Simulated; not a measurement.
Reaction (redistribution): `PO[AsH2]` + `N[SiH2]NCO` → `OCN[AsH2]` + `N[SiH2]OP`

Calculated with an electronic-structure code (gas phase, PBE0-D4/def2-TZVP geometries, no zero-point term in ΔE). CCSD(T)/CBS is the MP2 limit (def2-TZVPP, def2-QZVPP) plus CCSD(T) − MP2 in def2-TZVPP, frozen cores. DFT in def2-TZVPP. B3LYP here is the variant with VWN-RPA as its local correlation; programs differ in this. For As outer-core shells are correlated without core-valence functions, which leaves a few kJ/mol of doubt a bond. Scalar relativity is left out up to krypton. Each species was taken in one conformer, which may not be the lowest.

(1) Is it downhill or uphill in electronic energy at CCSD(T)/CBS, and by how much? (Estimate.)

(2) What do these levels give: PBE-D4, B3LYP-D4, ωB97X-V, r2SCAN, PBE0, B3LYP, MP2/def2-TZVPP, SCS-MP2/def2-TZVPP, CCSD/def2-TZVPP, CCSD(T)/def2-TZVPP, MP2/def2-QZVPP, HF/CBS(def2)? (Best estimate.)

Largest T1 diagnostic among the species: 0.013.

Results:

(1) The program gave: Downhill: ΔE = -12.2 kcal/mol.

(2) Computed: PBE-D4 -10.7, B3LYP-D4 -11.3, ωB97X-V -11.5, r2SCAN -12.0, PBE0 -11.4, B3LYP -11.0, MP2/def2-TZVPP -12.8, SCS-MP2/def2-TZVPP -12.4, CCSD/def2-TZVPP -12.6, CCSD(T)/def2-TZVPP -12.6, MP2/def2-QZVPP -12.6, HF/CBS(def2) -12.7 kcal/mol.

From PBE to PBE0 (25 % exact exchange), in def2-TZVPP and without D4, ΔE moves by −0.8 kcal/mol.

Wall-clock times of runs on species here (7 to 13 atoms): PBE-D4/def2-TZVPP single point (4 runs), 1.8 to 3.9 s each on 2 to 4 threads; PBE0-D4/def2-TZVP vibrational analysis (2 runs), 77 s to 3.1 min each on 2 threads. They ran on various AMD EPYC and Arm Neoverse processors. The hosts were shared, and the program was a development build.
